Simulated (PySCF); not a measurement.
Mo(CO)6, C₆MoO₆ (singlet state).
Geometry (PBE0-D3(BJ)/def2-SVP, Å), atoms numbered from 1 in this order:
```
atom  x, y, z in Å
Mo1    0.0035   -0.0040    0.0018
C2    -0.0179   -0.0152    2.0545
O3    -0.0327   -0.0209    3.1956
C4     0.0210    0.0091   -2.0508
O5     0.0292    0.0176   -3.1920
C6     2.0564   -0.0008    0.0206
O7     3.1977    0.0005    0.0309
C8    -2.0489   -0.0088   -0.0194
O9    -3.1901   -0.0126   -0.0330
C10    0.0004    2.0486    0.0135
O11   -0.0026    3.1898    0.0205
C12    0.0065   -2.0571   -0.0079
O13    0.0080   -3.1982   -0.0122
```

Computed with PBE0-D3(BJ)/def2-SVP geometry optimisation, gas phase, def2 core potentials past Kr in PySCF.

Masses are those of the commonest isotopes; rigid-rotor values at the optimised geometry. 

(1) Give the principal moments of inertia and the rotational constants in cm⁻¹.

(2) Classify the top.

Answers

(1) Ia = 854.61, Ib = 854.89, Ic = 855.46 u·Å²; 505379 MHz·u·Å²/I gives 591.4, 591.2 and 590.8 MHz, that is A = 0.01973, B = 0.01972, C = 0.01971 cm⁻¹.

(2) A spherical top, as the point group Oh requires three equal moments.

The point group Oh allows no dipole (computed: 0.01 D), so a rigid rotor has no electric-dipole lines.

Q: Estimate the classical rotational partition function at 10 K, 100 K and 200 K.

A: Point group Oh, symmetry number σ = 24; q = (√π/σ)·√((kT/h)³/(ABC)), k/h = 20836.6 MHz/K: 489 at 10 K, 15500 at 100 K, 43700 at 200 K.

No PBE0-D3(BJ)/def2-SVP frequencies stand behind this structure, so it isn't proved a minimum. These are rigid-rotor constants of the computed structure; measured ground-state constants (B0) also hold zero-point vibration.

Time: 2.3 min wall, 13 min CPU; peak memory 1.1 GiB. Hardware: 4 threads, Intel Xeon Platinum 8488C (x86_64), on a shared host. This is the geometry optimisation.
